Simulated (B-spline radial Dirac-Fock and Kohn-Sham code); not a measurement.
Photoemission from Pa at 1730 eV, detector at θ = 54.7°, φ = 180°

System: the free protactinium atom, [Rn] 5f2 6d1 7s2. Method: Dirac-Hartree-Slater photoionisation with a Latter tail; cross sections with all multipoles, angular parameters from the dipole term and its interference with E2. Computed with an atomic code on a B-spline grid. Thresholds are tabulated edges, those marked * orbital energies of the model. For linearly polarised light dσ/dΩ = σ/(4π) [1 + β P₂(cos θ) + (δ + γ cos²θ) sin θ cos φ], with θ from the polarisation vector and φ the angle between the beam and the projection of the electron momentum on the plane normal to the polarisation. The dipole factor is 1 + βP₂ and the non-dipole term is the rest of the bracket. Open shells are filled statistically over j.

| subshell | threshold (eV) | σ (kb) | β | γ | δ | dipole factor | non-dipole term | dσ/dΩ (kb/sr) |
| --- | --- | --- | --- | --- | --- | --- | --- | --- |
| 4s | 1387.0 | 23.2 | 1.56 | 0.97 | 0.006 | 1.001 | -0.268 | 1.35 |
| 4p1/2 | 1224.0 | 22.5 | 0.91 | 0.61 | 0.093 | 1.001 | -0.241 | 1.36 |
| 4p3/2 | 1007.0 | 87.3 | 1.06 | 0.40 | 0.044 | 1.001 | -0.146 | 5.94 |
| 4d3/2 | 743.0 | 123 | 0.86 | 0.09 | 0.018 | 1.001 | -0.040 | 9.38 |
| 4d5/2 | 708.0 | 183 | 1.09 | 0.05 | 0.013 | 1.001 | -0.026 | 14.2 |
| 4f5/2 | 371.0 | 177 | 0.99 | 0.10 | 0.069 | 1.001 | -0.085 | 12.9 |
| 4f7/2 | 360.0 | 224 | 1.00 | 0.12 | 0.070 | 1.001 | -0.089 | 16.3 |
| 5s | 310.0 | 7.88 | 1.70 | 0.64 | 0.000 | 1.001 | -0.174 | 0.519 |
| 5p1/2 | 232.0 | 7.56 | 1.50 | 0.52 | -0.005 | 1.001 | -0.137 | 0.520 |
| 5p3/2 | 187.0 | 22.9 | 1.41 | 0.26 | -0.002 | 1.001 | -0.071 | 1.69 |
| 5d3/2 | 94.00 | 23.9 | 1.18 | 0.00 | 0.001 | 1.001 | -0.001 | 1.90 |
| 5d5/2 | 94.00 | 34.6 | 1.34 | -0.02 | 0.003 | 1.001 | +0.005 | 2.77 |
| 5f5/2 | 6.96* | 1.86 | 1.10 | 0.16 | 0.064 | 1.001 | -0.095 | 0.134 |
| 5f7/2 | 6.10* | 2.31 | 1.10 | 0.17 | 0.065 | 1.001 | -0.099 | 0.166 |
| 6s | 49.46* | 1.73 | 1.72 | 0.57 | -0.001 | 1.002 | -0.155 | 0.116 |
| 6p1/2 | 32.05* | 1.43 | 1.55 | 0.46 | -0.009 | 1.001 | -0.119 | 0.101 |
| 6p3/2 | 23.24* | 3.84 | 1.46 | 0.23 | -0.005 | 1.001 | -0.060 | 0.288 |
| 6d3/2 | 4.28* | 0.178 | 1.21 | -0.01 | 0.001 | 1.001 | +0.001 | 0.0142 |
| 6d5/2 | 3.73* | 0.234 | 1.36 | -0.03 | 0.003 | 1.001 | +0.006 | 0.0187 |
| 7s | 5.43* | 0.182 | 1.72 | 0.56 | -0.001 | 1.002 | -0.153 | 0.0123 |
